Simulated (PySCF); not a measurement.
## Nuclear quadrupole coupling in `[H]/N=C/C1=C[Si@H](OC)O1`

Compound: C4H7NO2Si.
Cartesian coordinates in Å at the GFN2-xTB level; atoms count from 1:
```xyz
15
C4H7NO2Si angstrom
C     -3.267    0.167    0.054
O     -1.948    0.352    0.475
Si    -0.687   -0.611    0.231
C      0.677   -0.256   -1.027
C      1.423    0.048    0.050
C      2.801    0.418    0.252
N      3.592    0.520   -0.729
O      0.591   -0.048    1.162
H     -3.600   -0.853    0.254
H     -3.893    0.869    0.604
H     -3.356    0.361   -1.017
H     -0.935   -2.022    0.476
H      0.992   -0.315   -2.048
H      3.064    0.590    1.304
H      4.543    0.788   -0.487
```

Field gradients from the PBE0/pcSseg-1 density (PySCF, non-relativistic), principal values in atomic units, ordered |Vxx| ≤ |Vyy| ≤ |Vzz|:

```csv
atom,Vxx,Vyy,Vzz
O2,-0.5145,-1.1574,1.6720
N7,0.2912,0.7738,-1.0649
O8,-0.4043,-1.1414,1.5457
```

Problem. Find the asymmetry η = (Vxx − Vyy)/Vzz and the couplings χ = eQV/h (234.96 MHz × Q in barn × V in au), with Q(17O) = −0.0256 b, Q(14N) = 0.02044 b.

Solution. 
```
atom         environment  nucleus     η  χzz (MHz)  χxx (MHz)  χyy (MHz)
  O2  silyl ether oxygen      17O  0.38     -10.06       3.10       6.96
  N7      imine nitrogen      14N  0.45      -5.11       1.40       3.72
  O8  silyl ether oxygen      17O  0.48      -9.30       2.43       6.87
```

Problem. What is Vzz at N7 in SI units (1 au = 9.71736 × 10²¹ V/m²)?

Solution. -1.0649 au = -10.348 × 10²¹ V/m².

Problem. And the gradient at the other heavy atoms, for which no coupling is worked out here?

Solution. 
```csv
atom,environment,Vzz (au),η
C1,methoxy carbon,0.444,0.06
Si3,oxygen-bound silicon,0.507,0.84
C4,alkene CH carbon,0.225,0.08
C5,vinylic carbon bearing oxygen,-0.398,0.13
C6,imine carbon,0.394,0.21
```

Were the hydrogens deuterons (Q(2H) = 0.00286 b), χzz would run from 110 kHz (H12) to 261 kHz (H15).

Geometry: GFN2-xTB, one conformer, isolated molecule. GFN2-xTB bond lengths can be off by several hundredths of an ångström, more for odd bonds, and the gradients follow them. A larger basis could move these couplings by a tenth or more.

The run behind these numbers computed NMR shieldings as well. Hardware: one thread of an Arm Neoverse N1, shared host with 64 logical CPUs at a one-minute load of 60. Cost: 50 s wall, 0.80 GiB resident at most.
